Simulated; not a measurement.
Results of a calculation; reference values are marked as such.
Pa70+, 21 electrons, occupied as [Ar] 3d3. Level of theory: Dirac Kohn-Sham, RPBE, spin-unpolarised, spherical densities, point nucleus; open shells fill j = l - 1/2 first (a radial shooting solver on a logarithmic mesh with Libxc functionals).

Normalised radial functions P(r) = r R(r) (large component), r in bohr:

r,2p1/2,2p3/2,3s1/2
0.001624,0.2911,0.0513,0.7687
0.001802,0.3221,0.0619,0.8135
0.002015,0.3597,0.0758,0.8623
0.002236,0.3991,0.0913,0.9075
0.002501,0.4470,0.1114,0.9553
0.002775,0.4974,0.1339,0.9982
0.003104,0.5587,0.1630,1.0416
0.003444,0.6231,0.1954,1.0781
0.003852,0.7016,0.2370,1.1118
0.004274,0.7838,0.2829,1.1362
0.004781,0.8837,0.3417,1.1532
0.005305,0.9880,0.4061,1.1581
0.005886,1.1046,0.4815,1.1503
0.006584,1.2450,0.5766,1.1251
0.007306,1.3902,0.6794,1.0834
0.008171,1.5633,0.8076,1.0160
0.009067,1.7400,0.9443,0.9298
0.01014,1.9478,1.1122,0.8090
0.01125,2.1562,1.2883,0.6691
0.01259,2.3960,1.5004,0.4874
0.01397,2.6306,1.7178,0.2899
0.01562,2.8922,1.9728,0.0479
0.01733,3.1386,2.2265,-0.2003
0.01939,3.4006,2.5134,-0.4863
0.02151,3.6328,2.7868,-0.7607
0.02406,3.8604,3.0799,-1.0526
0.0267,4.0401,3.3411,-1.3052
0.02986,4.1867,3.5974,-1.5379
0.03314,4.2673,3.7988,-1.6974
0.03706,4.2823,3.9607,-1.7851
0.04113,4.2209,4.0460,-1.7682
0.046,4.0676,4.0543,-1.6259
0.05104,3.8438,3.9758,-1.3679
0.05664,3.5466,3.8105,-0.9876
0.06335,3.1568,3.5383,-0.4527
0.07029,2.7475,3.2079,0.1356
0.07862,2.2800,2.7874,0.8252
0.08724,1.8457,2.3603,1.4669
0.09758,1.4045,1.8904,2.0955
0.1083,1.0396,1.4718,2.5639
0.1211,0.7105,1.0661,2.8906
0.1344,0.4706,0.7482,2.9993
0.1503,0.2816,0.4787,2.9023
0.1668,0.1625,0.2955,2.6370
0.1865,0.0825,0.1622,2.2152
0.207,0.0401,0.0854,1.7593
0.2315,0.0166,0.0388,1.2694
0.2569,0.0065,0.0168,0.8676
0.2873,0.0021,0.0060,0.5259
0.3188,0.0006,0.0020,0.3011
0.3566,0.0001,0.0005,0.1479
0.3957,0.0000,0.0001,0.0683
0.4426,0.0000,0.0000,0.0260
0.4911,0.0000,0.0000,0.0092

2p1/2: eigenvalue -25693 eV, 0 radial nodes, <r> = 0.0463 bohr, 90 % of the charge inside 0.0782 bohr. 2p3/2: eigenvalue -22022 eV, 0 radial nodes, <r> = 0.0562 bohr, 90 % of the charge inside 0.0912 bohr. 3s1/2: eigenvalue -10129.2 eV, 2 radial nodes at r = 0.0159, 0.0687 bohr, <r> = 0.143 bohr, 90 % of the charge inside 0.210 bohr.

Timing: the run behind this took 0.05 s of wall time on one thread (processor not recorded).
